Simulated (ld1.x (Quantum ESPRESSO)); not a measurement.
**Logarithmic derivatives: Ac, TM**

Ac (Z = 89), norm-conserving Troullier–Martins (Kleinman–Bylander form), made with ld1.x (Quantum ESPRESSO) 7.5 (LDA (PZ), fully relativistic). Core [Xe] 4f14 5d10, reference 5f0 6s2 6p6 6d1 7s0 7p0 (charge +2). Waves: 6p (bound): rc 2.10 bohr; 6d (bound): rc 4.76 bohr; 5f (bound, empty): rc 1.80 bohr; 6s (bound): rc 2.10 bohr. Local part: the s channel. Core correction: a·sin(br)/r model core, default radius (core density twice the valence density).

Open shells are filled in proportion to 2j + 1 (rel_dist='average').

The phase is arctan(r·u′/u) with u = r·R(r), unwrapped; energies in Ry, scanned from -6 to 5 Ry. A pole is an energy at which the radial function vanishes at the test radius. The pseudo phase is shifted by a multiple of π to meet the all-electron one at the reference energy, and phase errors are pseudo minus all-electron; the curves can meet again beyond the range given. Levels narrower than the energy grid can be missing from the lists of poles.

| channel | radius (bohr) | reference energy (Ry) | poles, all-electron | poles, pseudo | unbroken range about the reference energy with phases within 0.05 rad | phase error 1 Ry above the reference energy (rad) |
| --- | --- | --- | --- | --- | --- | --- |
| s | 5.17 | -3.90 | -0.83, 1.38, 4.68 | -0.90, 1.08, 3.70 | below -1.3 | -0.000 |
| p1/2 | 5.17 | -2.78 | -0.41, 1.92 | -0.42, 1.83, 4.99 | below -0.9 | -0.000 |
| p3/2 | 5.17 | -2.27 | -0.17, 2.29 | -0.20, 2.10 | below -0.8 | -0.001 |
| d3/2 | 5.17 | -1.02 | -0.95, 0.75, 3.43 | -0.95, 0.76, 3.30 | below 4.1 | +0.024 |
| d5/2 | 5.17 | -0.98 | -0.90, 0.82, 3.53 | -0.90, 0.81, 3.28 | below 1.7 | +0.004 |
| f5/2 | 5.17 | -0.92 | -0.91, 0.41, 2.46 | -0.91, 0.40, 2.46 | below 1.3 | -0.002 |
| f7/2 | 5.17 | -0.88 | -0.87, 0.42, 2.48 | -0.87, 0.42, 2.48 | below 1.3 | -0.002 |

A Bessel basis up to 400 Ry misses an occupied level by 0.09 Ry, so cutoffs and ghosts were not judged.

Phases in the s channel:

| E (Ry) | all-electron | pseudo |
| --- | --- | --- |
| -6.00 | 1.485 | 1.485 |
| -5.48 | 1.480 | 1.480 |
| -4.96 | 1.474 | 1.474 |
| -4.44 | 1.467 | 1.467 |
| -3.92 | 1.456 | 1.456 |
| -3.40 | 1.446 | 1.446 |
| -2.88 | 1.429 | 1.429 |
| -2.36 | 1.402 | 1.402 |
| -1.84 | 1.348 | 1.347 |
| -1.32 | 1.069 | 1.033 |
| -0.80 | -1.594 | -1.641 |
| -0.28 | -1.847 | -1.946 |
| 0.24 | -3.625 | -4.232 |
| 0.76 | -4.573 | -4.641 |
| 1.28 | -4.697 | -4.748 |
| 1.80 | -4.770 | -4.866 |
| 2.32 | -4.876 | -6.170 |
| 2.84 | -5.701 | -7.710 |
| 3.36 | -7.649 | -7.817 |
| 3.88 | -7.783 | -7.871 |
| 4.40 | -7.834 | -7.929 |
| 4.92 | -7.870 | -8.094 |

Run time: the run behind this needed 5.5 s of wall time on one thread (processor not recorded).
